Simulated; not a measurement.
Reaction (ligand exchange at the Si–N bond): `[SiH3]/N=C\S` + `[OH][SbH2]` → `[SiH3][O][SbH2]` + `N=CS`

Calculated with an electronic-structure code (gas phase, PBE0-D4/def2-TZVP geometries, no zero-point term in ΔE). CCSD(T)/CBS is the MP2 limit (def2-TZVPP, def2-QZVPP) plus CCSD(T) − MP2 in def2-TZVPP, frozen cores. This one scheme is used for every species. Functionals use def2-TZVPP. B3LYP here is the variant with VWN-RPA as its local correlation; programs differ in this. Elements past krypton have def2 core potentials. For Sb outer-core shells are correlated without core-valence functions, which leaves a few kJ/mol of doubt a bond. Each species was taken in one conformer, which may not be the lowest.

Task: Is it downhill or uphill in electronic energy at CCSD(T)/CBS, and by how much? (An estimate is asked.)

Result: The calculation gave: Downhill: ΔE = -61.5 kJ/mol.

Task: What do these levels give: B3LYP-D4, r2SCAN, HF/def2-TZVPP, SCS-MP2/def2-TZVPP, HF/def2-QZVPP, CCSD/CBS(def2)? (Best estimate.)

Result: the program gave: B3LYP-D4 -57.2, r2SCAN -54.2, HF/def2-TZVPP -79.2, SCS-MP2/def2-TZVPP -65.8, HF/def2-QZVPP -80.2, CCSD/CBS(def2) -65.6 kJ/mol.

Largest T1 diagnostic among the species: 0.015.

From PBE to PBE0 (25 % exact exchange), in def2-TZVPP and without D4, ΔE moves by −7.6 kJ/mol. In def2-TZVPP, CCSD(T) changes the Hartree–Fock value by +16.0 kJ/mol (the triples alone add +4.0 kJ/mol) and MP2 changes it by +18.0 kJ/mol.

Wall-clock times of runs on species here (5 to 9 atoms): PBE0-D4/def2-TZVPP single point (4 runs), 1.1 to 3.1 s each; PBE0-D4/def2-TZVP vibrational analysis (3 runs), 27 s to 1.9 min each. They ran on 2 threads of various AMD EPYC and Arm Neoverse processors. The hosts were shared, so the times are rough. The program was a development build.
